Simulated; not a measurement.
Coulomb parameter of the 6d shell of neutral dubnium in the model configuration [Rn] 5f14 6d4 7s1, as a second difference U = [E(n + 0.25) + E(n - 0.25) - 2 E(n)] / (0.25)^2 with all orbitals relaxed. "Bare": the charge of the atom changes with n. "Screened": the 7s shell takes up the change at fixed total charge, which measures U(6d,6d) + U(7s,7s) - 2 U(6d,7s). All-electron calculation, scalar-relativistic Kohn-Sham, SCAN, spin-unpolarised, spherical densities, finite nucleus; meta-GGA in the generalised Kohn-Sham scheme; Fermi nuclear charge, rms radius 5.96 fm (estimated from 0.836 A^(1/3) + 0.57 fm). Program: a radial shooting solver on a logarithmic mesh with Libxc functionals.

\begin{tabular}{lrr}
case & configuration & E - E(n) (eV) \\ \hline
start & [Rn] 5f14 6d4 7s1 & 0.000 \\
bare +0.25 & [Rn] 5f14 6d4.25 7s1 & -0.437 \\
bare -0.25 & [Rn] 5f14 6d3.75 7s1 & 0.833 \\
screened +0.25 & [Rn] 5f14 6d4.25 7s0.75 & 0.913 \\
screened -0.25 & [Rn] 5f14 6d3.75 7s1.25 & -0.917 \\
\end{tabular}

U(bare) = 6.344 eV, U(screened by 7s) = -0.074 eV, against the Slater integral F0(6d,6d) = 9.630 eV with frozen orbitals. The step up makes a negative ion, whose loosely bound charge lowers the bare value.

Time and hardware: 5 timed runs behind this took 0.25 to 0.26 s of wall time each (median 0.26 s), on one thread (processor not recorded).
